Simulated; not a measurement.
Results of a calculation; reference values are marked as such.
Species: Mc. Configuration: [Rn] 5f14 6d10 7s2 7p3 (a chosen configuration; the ground configuration is not known).

Code: a radial shooting solver on a logarithmic mesh with Libxc functionals. Model: scalar-relativistic Kohn-Sham, PW91, spin-polarised, spherical densities, finite nucleus; open shells are filled with parallel spins first (spin-orbit coupling, left out, can overturn this in heavy ions); Fermi nuclear charge, rms radius 6.1 fm (estimated from 0.836 A^(1/3) + 0.57 fm).

Energy parts (eV):
total: -1372264.22
kinetic: 1862199.77
electron-nucleus: -3697971.91
Hartree: 483148.70
exchange-correlation: -19640.77

Orbitals (lengths in bohr, moments of r in powers of bohr):
| orbital | occ. | eigenvalue (eV) | <r^2> |
|---|---|---|---|
| 1s up | 1 | -206865.6 | 0.0001275 |
| 1s down | 1 | -206865.6 | 0.0001275 |
| 2s up | 1 | -42697.05 | 0.001846 |
| 2s down | 1 | -42697.04 | 0.001846 |
| 2p up | 3 | -31421.94 | 0.001988 |
| 2p down | 3 | -31421.93 | 0.001988 |
| 3s up | 1 | -11524.23 | 0.01210 |
| 3s down | 1 | -11524.22 | 0.01210 |
| 3p up | 3 | -8528.491 | 0.01490 |
| 3p down | 3 | -8528.479 | 0.01490 |
| 3d up | 5 | -6812.187 | 0.01282 |
| 3d down | 5 | -6812.177 | 0.01282 |
| 4s up | 1 | -3341.395 | 0.05397 |
| 4s down | 1 | -3341.379 | 0.05397 |
| 4p up | 3 | -2373.465 | 0.06975 |
| 4p down | 3 | -2373.449 | 0.06975 |
| 4d up | 5 | -1721.429 | 0.07538 |
| 4d down | 5 | -1721.412 | 0.07538 |
| 4f up | 7 | -1130.050 | 0.06765 |
| 4f down | 7 | -1130.034 | 0.06765 |
| 5s up | 1 | -894.1069 | 0.2060 |
| 5s down | 1 | -894.0769 | 0.2060 |
| 5p up | 3 | -569.6732 | 0.2808 |
| 5p down | 3 | -569.6456 | 0.2808 |
| 5d up | 5 | -329.6319 | 0.3576 |
| 5d down | 5 | -329.5966 | 0.3576 |
| 6s up | 1 | -176.3460 | 0.8257 |
| 6s down | 1 | -176.2665 | 0.8258 |
| 5f up | 7 | -111.7957 | 0.4972 |
| 5f down | 7 | -111.7468 | 0.4971 |
| 6p up | 3 | -85.7430 | 1.297 |
| 6p down | 3 | -85.6716 | 1.294 |
| 6d up | 5 | -21.7158 | 2.502 |
| 6d down | 5 | -21.3677 | 2.436 |
| 7s up | 1 | -18.8154 | 4.817 |
| 7s down | 1 | -17.7252 | 4.671 |
| 7p up | 3 | -4.8397 | 12.01 |
| 7p down | 0 | -3.1965 | 12.13 |

The highest occupied level is 7p up at -4.840 eV. The electron density at the nucleus is 5.385e+07 e/bohr^3 (large components only). Spin moment in Bohr magnetons: 3. The density falls to 0.001 e/bohr^3 at r = 4.88 bohr.

The calculation behind this needed 0.44 s of wall time on one thread (processor not recorded).
